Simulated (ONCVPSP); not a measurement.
# PBE ONCV dataset for lead (Pb), fully relativistic all-electron reference.

* Element: lead
* Generator: ONCVPSP 4.0.1
* Type: optimised norm-conserving Vanderbilt (ONCV)
* Functional: PBE
* Relativity: fully relativistic
* Frozen core: [Xe] 4f14 5d10
* Valence charge: 4
* Reference configuration: 6s2 6p2
* Partial waves: 6s: rc 1.65 bohr, ncon 4, nbas 9, qcut 4.8 1/bohr, 2 projectors, debl 3.1 Ha; 6p: rc 2.65 bohr, ncon 5, nbas 8, qcut 3.6 1/bohr, 2 projectors, debl 1.9 Ha; d scattering state at 0.05 Ha: rc 2.50 bohr, ncon 3, nbas 6, qcut 3.9 1/bohr, 2 projectors, debl 1.7 Ha
* Local potential: polynomial inside 1.45 bohr (lpopt 4, dvloc0 0 Ha)
* Core correction: Teter function fitted to the true core (icmod 2), fcfact 0.55

Open shells are filled in proportion to 2j + 1.

All-electron outer shells of the reference configuration (PBE, scalar-relativistic, ld1.x):

```csv
shell,level (eV),outermost node (bohr),outermost maximum (bohr)
5p,-85.83,0.49,0.88
5d,-21.18,0.52,1.07
6s,-12.04,1.01,1.95
6p,-3.50,1.18,2.67
```

(1) Is a potential produced?

## Answers

(1) No. ONCVPSP 4.0.1 stopped with "optimize: ERROR ps0norm > uunorm, code will stop": the continuity conditions at rc already need more norm inside rc than the all-electron wave has, so norm conservation cannot be met. It happened in the s channel.

Timing: the ONCVPSP run behind this lasted 0.37 s of wall time on one thread (processor not recorded).
